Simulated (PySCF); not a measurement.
Isomers of C3H13OPSi2. Level of theory: PySCF, PBE0-D3(BJ)/def2-SVP geometry optimisation, gas phase. Energies are electronic, without zero-point or thermal terms, for one conformer each. No frequencies were run at this level. Point groups hold within 0.08 Å.

Question: Order them by energy at this level, lowest first, and give relative energies in kcal/mol.
A. `[CH3:1][CH:2]([CH3:3])[SiH2:4][Si@@H:5]([OH:6])[PH2:7]` with C1–C2–Si4–Si5 171°, C2–Si4–Si5–O6 48°, Si4–Si5–O6–H 180°, Si4–Si5–P7–H 62° and -32°
B. `[CH3:1][CH:2]([CH3:3])[Si@@H:4]([PH2:5])[O:6][SiH3:7]` with C1–C2–Si4–P5 -66°, C2–Si4–P5–H 76° and 169°, C2–Si4–O6–Si7 -82°
C. `[CH3:1][CH2:2][CH2:3][Si@H:4]([PH2:5])[O:6][SiH3:7]` with C1–C2–C3–Si4 -179°, C2–C3–Si4–P5 -58°, C3–Si4–P5–H -167° and -72°, C3–Si4–O6–Si7 102°

Answer: C (0.0), B (0.1), A (22.4).

As drawn, the highest has an O–H bond and an Si–Si bond, which the lowest lacks. Neighbours under 2.5 kcal/mol apart (CCC[Si@H](P)O[SiH3] and CC(C)[Si@@H](P)O[SiH3]) can change places with a better method, another conformer or zero-point energy.

```json
{"SMILES": "CCC[Si@H](P)O[SiH3]", "E (Eh)": "-1116.77075", "E rel (kcal/mol)": "0.0", "dipole (D)": "0.89", "point group": "C1", "A, B, C (MHz)": "1920, 713.2, 570.2"}
{"SMILES": "CC(C)[Si@@H](P)O[SiH3]", "E (Eh)": "-1116.77059", "E rel (kcal/mol)": "0.1", "dipole (D)": "1.06", "point group": "C1", "A, B, C (MHz)": "1661, 969.7, 745.9"}
{"SMILES": "CC(C)[SiH2][Si@@H](O)P", "E (Eh)": "-1116.73510", "E rel (kcal/mol)": "22.4", "dipole (D)": "0.83", "point group": "C1", "A, B, C (MHz)": "2785, 648.1, 560.2"}
```

How do the relative energies change in single points at HF/pcSseg-1 (no added dispersion term) on the same geometries?

```json
{"SMILES": "CCC[Si@H](P)O[SiH3]", "PBE0-D3(BJ)/def2-SVP (kcal/mol)": "0.0", "HF/pcSseg-1 (kcal/mol)": "0.0", "shift": "0.0"}
{"SMILES": "CC(C)[Si@@H](P)O[SiH3]", "PBE0-D3(BJ)/def2-SVP (kcal/mol)": "0.1", "HF/pcSseg-1 (kcal/mol)": "2.4", "shift": "+2.3"}
{"SMILES": "CC(C)[SiH2][Si@@H](O)P", "PBE0-D3(BJ)/def2-SVP (kcal/mol)": "22.4", "HF/pcSseg-1 (kcal/mol)": "33.5", "shift": "+11.1"}
```

Each column counts from its own lowest isomer. The order is unchanged; the largest shift is 11.1 kcal/mol.

As an exercise, what shares would exp(−E/RT) give at 2000 K from these electronic energies alone (no entropy, no degeneracies)?

RT = 3.974 kcal/mol: CCC[Si@H](P)O[SiH3] 50.6 %, CC(C)[Si@@H](P)O[SiH3] 49.3 %, CC(C)[SiH2][Si@@H](O)P 0.2 %.

Wall time of the runs with 20 atoms in the input: HF/pcSseg-1 NMR shielding (3 runs), 33 to 49 s each; PBE0-D3(BJ)/def2-SVP geometry optimisation (3 runs), 6.9 to 12 min each. They ran on one thread of AMD EPYC or Intel Xeon at 2.5 GHz. This isn't a like-for-like benchmark. The hosts were shared with other jobs.
